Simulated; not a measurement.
U, 92 electrons, occupied as [Rn] 5f3 6d1.5 7s1.5 (fractional occupations, a model configuration).

Method: scalar-relativistic Kohn-Sham, BLYP, spin-polarised, spherical densities, finite nucleus; open shells are filled with parallel spins first (spin-orbit coupling, left out, can overturn this in heavy ions); Fermi nuclear charge, rms radius 5.8571 fm; computed with a radial shooting solver on a logarithmic mesh with Libxc functionals.

Energy parts (hartree):
part                       energy
total                 -27962.6758
kinetic                32839.3657
electron-nucleus      -70741.6095
Hartree                10412.4989
exchange-correlation    -472.9309

Orbitals (lengths in bohr, moments of r in powers of bohr; <r^-3> diverges for s and p1/2):
| orbital | occ. | eigenvalue (hartree) | <r> | <r^-3> |
|---|---|---|---|---|
| 1s up | 1 | -4260.288 | 0.01366 | - |
| 1s down | 1 | -4260.288 | 0.01366 | - |
| 2s up | 1 | -796.6599 | 0.05733 | - |
| 2s down | 1 | -796.6591 | 0.05733 | - |
| 2p up | 3 | -662.4035 | 0.05340 | 47500 |
| 2p down | 3 | -662.4028 | 0.05340 | 47500 |
| 3s up | 1 | -201.1304 | 0.1479 | - |
| 3s down | 1 | -201.1209 | 0.1479 | - |
| 3p up | 3 | -163.8365 | 0.1521 | 11520 |
| 3p down | 3 | -163.8266 | 0.1521 | 11520 |
| 3d up | 5 | -131.3452 | 0.1383 | 1281 |
| 3d down | 5 | -131.3373 | 0.1383 | 1281 |
| 4s up | 1 | -51.21632 | 0.3203 | - |
| 4s down | 1 | -51.20949 | 0.3203 | - |
| 4p up | 3 | -39.02547 | 0.3450 | 3028 |
| 4p down | 3 | -39.01967 | 0.3450 | 3027 |
| 4d up | 5 | -26.71557 | 0.3580 | 306.7 |
| 4d down | 5 | -26.70922 | 0.3580 | 306.7 |
| 4f up | 7 | -13.66774 | 0.3546 | 68.45 |
| 4f down | 7 | -13.65805 | 0.3546 | 68.45 |
| 5s up | 1 | -11.36486 | 0.6676 | - |
| 5s down | 1 | -11.33163 | 0.6668 | - |
| 5p up | 3 | -7.59926 | 0.7518 | 713.9 |
| 5p down | 3 | -7.55541 | 0.7505 | 717.5 |
| 5d up | 5 | -3.62657 | 0.8842 | 58.68 |
| 5d down | 5 | -3.57120 | 0.8822 | 59.10 |
| 6s up | 1 | -1.75209 | 1.471 | - |
| 6s down | 1 | -1.68654 | 1.474 | - |
| 6p up | 3 | -0.84924 | 1.822 | 114.4 |
| 6p down | 3 | -0.79014 | 1.832 | 112.6 |
| 7s up | 1 | -0.15372 | 4.046 | - |
| 7s down | 0.5 | -0.12548 | 4.258 | - |
| 5f up | 3 | -0.11860 | 1.503 | 5.377 |
| 6d up | 1.5 | -0.08298 | 3.287 | 3.570 |
| 5f down | 0 | -0.05608 | 1.545 | 5.298 |
| 6d down | 0 | -0.04602 | 3.665 | 2.960 |

The highest occupied level is 6d up at -2.258 eV. The density falls to 0.001 e/bohr^3 at r = 5.29 bohr. Spin moment in Bohr magnetons: 5. The spin density at the nucleus is 66.01 e/bohr^3 (1s 0.23, 2s -0.98, 3s -5.49, 4s 5.72, 5s -25.49, 6s 8.36, 7s 83.66). The electron density at the nucleus is 6.769e+06 e/bohr^3 (large components only).

Run time: the calculation behind this took 0.37 s of wall time on one thread (processor not recorded).
